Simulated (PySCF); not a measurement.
Someone meant to run MP2/STO-3G (PySCF) on C4H6O3, charge -1, doublet, geometry from GFN2-xTB (a state made from the parent by changing its charge; the spin is typed, not shown lowest) (in this run its highest filled SCF level lies above zero, so its values depend strongly on the basis, on diffuse functions most of all).

Input for PySCF:
```python
from pyscf import gto, scf, mp

mol = gto.M(
    atom='''
C     2.31764323   -0.26575108    0.24984120
C     0.94254738   -0.15006165   -0.41144526
C    -0.02381764   -1.29657409    0.01109014
O    -1.05349575   -0.67440840    0.70285114
C    -1.12324622    0.71064637    0.21064008
O    -1.96828180    1.01699107   -0.67778709
O     0.30022959    1.01881462   -0.00897010
H     2.19966132   -0.28107632    1.33099408
H     2.92681969    0.59447649   -0.02087336
H     1.07334601   -0.16343727   -1.51219353
H    -0.39783032   -1.82807985   -0.88282779
H     0.47253331   -2.02510430    0.66980260
''',
    basis='sto-3g',
    charge=-1,
    spin=1,
    verbose=4,
)

mf = scf.UHF(mol)
mf.kernel()

pt = mp.MP2(mf)
pt.kernel()
print('E(MP2) = %.10f' % pt.e_tot)
```

Output, abridged:

```
Traceback (most recent call last):
  File "input.py", line 3, in <module>
  File "site-packages/pyscf/gto/mole.py", line 119, in M
  File "site-packages/pyscf/gto/mole.py", line 2604, in build
  File "site-packages/pyscf/gto/mole.py", line 2392, in nelec
RuntimeError: Electron number 54 and spin 1 are not consistent
Note mol.spin = 2S = Nalpha - Nbeta, not 2S+1
```

Task: Diagnose this run.

Result: The line of atom 10 (H) was lost. The program stops before any SCF cycle: `RuntimeError: Electron number 54 and spin 1 are not consistent`. Mend: put the missing hydrogen line back.
```diff
+H     2.81909338   -1.17751431   -0.07441040
```
The mended run converges to -374.77001 Eh.
